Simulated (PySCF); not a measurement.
**C$_{8}$H$_{8}$: full NMR table**

* Formula: C8H8
* SMILES: C=C(C)C#CC#CC
* InChI: InChI=1S/C8H8/c1-4-5-6-7-8(2)3/h2H2,1,3H3
* Point group of the computed structure: C1
* Degrees of unsaturation: 5
* Carbon signals: 8
* Proton signals: 4

Molfile (atoms numbered from 1):
```
C8H8
     RDKit          3D

 16 15  0  0  0  0  0  0  0  0999 V2000
    1.1106   -2.6732    1.3029 C   0  0  0  0  0  0  0  0  0  0  0  0
    0.0378   -2.0534    0.8119 C   0  0  0  0  0  0  0  0  0  0  0  0
   -1.3195   -2.6909    0.7309 C   0  0  0  0  0  0  0  0  0  0  0  0
    0.1181   -0.7311    0.3282 C   0  0  0  0  0  0  0  0  0  0  0  0
    0.1524    0.4045   -0.0940 C   0  0  0  0  0  0  0  0  0  0  0  0
    0.2081    1.6741   -0.5636 C   0  0  0  0  0  0  0  0  0  0  0  0
    0.2545    2.8060   -0.9829 C   0  0  0  0  0  0  0  0  0  0  0  0
    0.3127    4.1566   -1.4837 C   0  0  0  0  0  0  0  0  0  0  0  0
    2.0719   -2.1903    1.3475 H   0  0  0  0  0  0  0  0  0  0  0  0
    1.0549   -3.6830    1.6725 H   0  0  0  0  0  0  0  0  0  0  0  0
   -1.6602   -2.7201   -0.3040 H   0  0  0  0  0  0  0  0  0  0  0  0
   -2.0430   -2.1086    1.3011 H   0  0  0  0  0  0  0  0  0  0  0  0
   -1.2899   -3.7042    1.1241 H   0  0  0  0  0  0  0  0  0  0  0  0
    1.1131    4.7067   -0.9870 H   0  0  0  0  0  0  0  0  0  0  0  0
   -0.6337    4.6665   -1.2986 H   0  0  0  0  0  0  0  0  0  0  0  0
    0.5045    4.1494   -2.5576 H   0  0  0  0  0  0  0  0  0  0  0  0
  1  2  2  0
  2  3  1  0
  2  4  1  0
  4  5  3  0
  5  6  1  0
  6  7  3  0
  7  8  1  0
  1  9  1  0
  1 10  1  0
  3 11  1  0
  3 12  1  0
  3 13  1  0
  8 14  1  0
  8 15  1  0
  8 16  1  0
M  END
```

PySCF calculation with GIAO PBE0/pcSseg-1 shieldings and structure optimised with GFN2-xTB; averaged over atoms made equivalent by symmetry, fast rotation or ring inversion, non-relativistic Hamiltonian, no solvent, one conformer.

References, each an isolated molecule treated in the same way: $^{1}$H (31.72 ppm), $^{13}$C (186.93 ppm) vs TMS.

```tsv
carbon	δC, type	δH (multiplicity)	HMBC from (2–3 bonds)	span of the C tensor (ppm)
C1	132.9, CH2	H9 5.81 (m); H10 5.76 (m)	H11/H12/H13	216
C2	134.1, C	–	H9, H10, H11/H12/H13	219
C3	26.9, CH3	2.00 (s)	H9, H10	43
C4	79.1, C	–	H9, H10, H11/H12/H13	298
C5	86.3, C	–	–	176
C6	72.1, C	–	H14/H15/H16	241
C7	89.1, C	–	H14/H15/H16	244
C8	6.0, CH3	2.22 (s)	–	25
```

- Carbon types of the structure: 5 × C, 1 × CH2, 2 × CH3, which accounts for all hydrogens.
- δC 134.1: fully substituted alkene carbon; the olefinic region.
- δC 132.9: terminal =CH2 carbon; an sp2 carbon of a C=C bond.
- δC 89.1, 86.3, 79.1, 72.1: alkyne carbon; the triple bond shields along its axis, which puts it between sp3 and sp2 carbons.
- δC 26.9: allylic methyl carbon; aliphatic region, no heteroatom directly attached.
- δH 5.81, 5.76: hydrogen on a terminal =CH2 carbon; olefinic region.

Shifts are as computed. Against solution values, carbons near 30 ppm lie about +3 ppm off and those near 130 ppm about +5 ppm. Of 1313 compounds with measured shifts, 239 miss one by over three times the rms of a fit or turn the order of signals round; such compounds aren't used in these exercises. Multiplicities follow the n + 1 count of equivalent neighbours, as no J values were calculated; m marks all less simple cases, F and P coupling included.

The PBE0/pcSseg-1 NMR shielding run behind this (16 atoms in its input) took 27 s of wall time on one thread of Intel Xeon Platinum 8488C, with a peak memory of 0.8 GiB. The host was shared with other jobs, which can slow a run.
